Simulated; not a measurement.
Values are calculated unless marked as measured or tabulated.
The nuclear charge of the neptunium ion Np2+ is varied continuously with 91 electrons held in [Rn] 5f5. Level of theory: Dirac Kohn-Sham, PBEsol, spin-unpolarised, spherical densities, finite nucleus; open shells fill j = l - 1/2 first; Fermi nuclear charge, rms radius 5.7436 fm (a radial shooting solver on a logarithmic mesh with Libxc functionals). By the Hellmann-Feynman theorem dE/dZ = E(electron-nucleus)/Z, the electronic potential at the nucleus (averaged over a nucleus of fixed radius).

Z     E (hartree)  E(electron-nucleus)/Z (hartree)   HOMO  e(HOMO) (eV)  <r> HOMO (bohr)
92    -28058.2051                         -786.641  5f5/2        -3.763            1.792
92.2  -28215.8369                         -789.677  5f5/2        -5.475            1.686
92.4  -28374.0761                         -792.715  5f5/2        -7.441            1.606
92.6  -28532.9230                         -795.756  5f5/2        -9.606            1.543
92.8  -28692.3786                         -798.802  5f5/2       -11.938            1.490
93    -28852.4441                         -801.854  5f5/2       -14.414            1.445
93.2  -29013.1208                         -804.913  5f5/2       -17.016            1.406
93.4  -29174.4100                         -807.980  5f5/2       -19.734            1.371
93.6  -29336.3134                         -811.055  5f5/2       -22.559            1.339
93.8  -29498.8325                         -814.138  5f5/2       -25.483            1.311
94    -29661.9691                         -817.230  5f5/2       -28.501            1.284

The central difference of E at Z = 93 is -801.855 hartree, to compare with the third column; the second derivative is -15.3 hartree.

Run times: 11 timed runs behind this needed 0.15 to 0.18 s of wall time each (median 0.15 s), on one thread (processor not recorded).
